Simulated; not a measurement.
Results of a calculation; reference values are marked as such.
Task: The mean radii <r> (bohr) of the occupied orbitals of an atom or ion are listed with their occupations. Code: a radial shooting solver on a logarithmic mesh with Libxc functionals. Model: scalar-relativistic Kohn-Sham, BLYP, spin-polarised, spherical densities, point nucleus.

orbital  occ.      <r>
1s up       1  0.01426
1s down     1  0.01425
2s up       1  0.05783

Name the element and its charge. Open shells, if any, are filled with parallel spins first.

Result: Z = 89, actinium, charge +86: Ac86+ in [He] 2s1. The 1s radius gives Z: for a bare nucleus <r> = (2 gamma + 1)/(2Z) with gamma = sqrt(1 - (Z/c)^2), 0.01416 bohr for Z = 89, and screening makes it slightly larger (0.01426 here). The occupations add up to 3, and the charge is Z minus that.

Time and hardware: the run behind this took 0.06 s of wall time on one thread (processor not recorded).
